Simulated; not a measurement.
`C=[N][AlH][SiH3]` + `N[SiH](N)Cl` → `[NH2][AlH][SiH3]` + `C=N[SiH](N)Cl`  (redistribution)

Computed with an electronic-structure code on PBE0-D4/def2-TZVP structures; ΔE is electronic, products minus reactants. CBS: MP2 limit from def2 TZ/QZ plus the TZ coupled-cluster correction, frozen cores. Functionals use def2-TZVPP. B3LYP here is the variant with VWN-RPA as its local correlation; programs differ in this. One conformer a species, not always the lowest.

```
             level  ΔE (kJ/mol)  difference from CCSD(T)/CBS
            PBE-D4          5.5                          4.6
         revPBE-D4          4.0                          3.1
         r2SCAN-D4          6.4                          5.5
          B3LYP-D4          5.0                          4.1
           ωB97X-V          1.9                          1.0
           LC-ωPBE          4.5                          3.6
   CCSD/def2-TZVPP          2.0                          1.1
CCSD(T)/def2-TZVPP          1.3                          0.4
     HF/def2-QZVPP          4.2                          3.3
      HF/CBS(def2)          4.2                          3.3
       CCSD(T)/CBS          0.9                            0
```

Largest T1 diagnostic among the species: 0.015.

Leaving LDA and LC-ωPBE aside and taking each functional with its dispersion term where it has one, the values, not all of them listed here, spread over 4.5 kJ/mol, from ωB97X-V to B97M-V. In def2-TZVPP, CCSD(T) changes the Hartree–Fock value by −3.2 kJ/mol (the triples alone add −0.8 kJ/mol) and MP2 changes it by −3.9 kJ/mol.

CCSD(T)/CBS has its own doubt, a few kJ/mol and more with outer-core shells, so smaller differences from it don't rank the levels.

Wall times of runs on species here (9 to 10 atoms): revPBE-D4/def2-TZVPP single point (4 runs), 1.7 to 3.1 s each; r2SCAN-D4/def2-TZVPP single point (4 runs), 3.5 to 7.5 s each; B97M-V/def2-TZVPP single point (4 runs), 6 to 13 s each; PBE0-D4/def2-TZVP vibrational analysis (4 runs), 72 s to 2.4 min each. They ran on 2 to 4 threads of various AMD EPYC, Arm Neoverse and Intel Xeon processors (where recorded). Some hosts were shared, so the times are rough. The program was a development build.
